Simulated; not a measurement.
Reactions of CH7ClSi3 (`C[SiH]1[SiH2][SiH]1Cl`).

Isolated molecules relaxed with PBE0-D4/def2-TZVP; ΔE leaves out vibrations. CCSD(T)/CBS is the MP2 limit (def2-TZVPP, def2-QZVPP) plus CCSD(T) − MP2 in def2-TZVPP, frozen cores. Functionals use def2-TZVPP. Elements past krypton have def2 core potentials. For Ta, Zr outer-core shells are correlated without core-valence functions, which leaves a few kJ/mol of doubt a bond. One conformer a species, not always the lowest.

```tsv
reaction	PBE-D4 (kcal/mol)
`C[Si@@H]1[SiH2][Si@@H]1Cl` + `C#[C][Zr]([OH])([OH])[F]` → `Cl[SiH]1[SiH2][SiH2]1` + `C#[C][Zr]([OH])([F])[O]C`	19.5
`C[Si@@H]1[SiH2][Si@@H]1Cl` + `N[SiH2]C(O)F` → `C[SiH]1[SiH2][SiH2]1` + `N[Si@@H](Cl)[C@H](O)F`	-3.9
`C[Si@@H]1[SiH2][Si@@H]1Cl` + `CC(N)=S` → `CNC(C)=S` + `Cl[SiH]1[SiH2][SiH2]1`	15.6
`C[Si@@H]1[SiH2][Si@@H]1Cl` + `[NH]=[Ta]([NH2])([NH2])[NH2]` → `C[N]=[Ta]([NH2])([NH2])[NH2]` + `Cl[SiH]1[SiH2][SiH2]1`	13.2
```

(1) Give the CCSD(T)/CBS values in the same order. (An estimate is asked.)

Largest T1 diagnostic: 0.018, for `[NH]=[Ta]([NH2])([NH2])[NH2]`.

Results:

(1) Computed: 20.5, -5.2, 16.0, 14.2 kcal/mol.

Wall times of runs on species here: PBE0-D4/def2-TZVP vibrational analysis (5 runs), 1.7 to 2.8 min each. They ran on 2 to 4 threads of various AMD EPYC and Arm Neoverse processors (where recorded), plus one NVIDIA H100 GPU for 2 of the runs. Some shared hosts and GPUs; development build.
